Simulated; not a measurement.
Dynamic dipole polarisability and lines of the rutherfordium ion Rf2+, [Rn] 5f14 7s2. All-electron calculation, scalar-relativistic Kohn-Sham, LDA (Slater exchange, Perdew-Wang correlation), spin-unpolarised, spherical densities, finite nucleus; Fermi nuclear charge, rms radius of each element as measured or else 0.836 A^(1/3) + 0.57 fm. Program: a radial shooting solver on a logarithmic mesh with Libxc functionals. Time-dependent linear response with the Hartree and adiabatic LDA kernel, continuum included through the Sternheimer equations, no spin-orbit coupling, so fine structure and intercombination lines are absent. Lines are the poles of the dipole polarisability below minus the highest occupied eigenvalue, found on a grid refined at the orbital gaps; the lowest seven at most are given, and weak or close lines can be missed. The first line takes the name of the lowest orbital gap if no other gap lies below it; otherwise a line is named after a gap within 0.6 % of it, if that gap stands alone.

| photon energy (eV) | alpha (bohr^3) |
|---|---|
| 0 | 27.25 |
| 1.696 | 28.17 |
| 3.731 | 32.51 |
| 5.767 | 45.73 |
| 7.802 | 133.5 |
| 9.837 | -65.30 |
| 11.873 | -18.37 |
| 13.908 | -6.877 |
| 15.943 | -2.819 |
| 17.979 | 4.217 |
| 20.014 | -12.45 |

Lines (eV, oscillator strength): 8.582 (144.5 nm, 7s-7p), f = 2.21; 15.302 (81.02 nm, 7s-8p), f = 0.0292; 18.694 (66.32 nm, unassigned), f = 0.00444; 19.457 (63.72 nm, unassigned), f = 0.318. Higher lines, where found, are left out when the end of the mesh affects them. Those listed give 84 % of the static polarisability (sum of f/w^2). Orbital energy gaps for comparison: 7s-7p 7.745 eV; 7s-8p 15.345 eV; 7s-9p 17.675 eV; 5f-6d 17.910 eV. At laser wavelengths: 1550 nm 27.45, 1064 nm 27.68, 780 nm 28.06, 532 nm 29.05, 355 nm 31.73, 266 nm 36.67, 193 nm 55.81 bohr^3.

The run behind this took 9.5 s of wall time on one thread (processor not recorded).
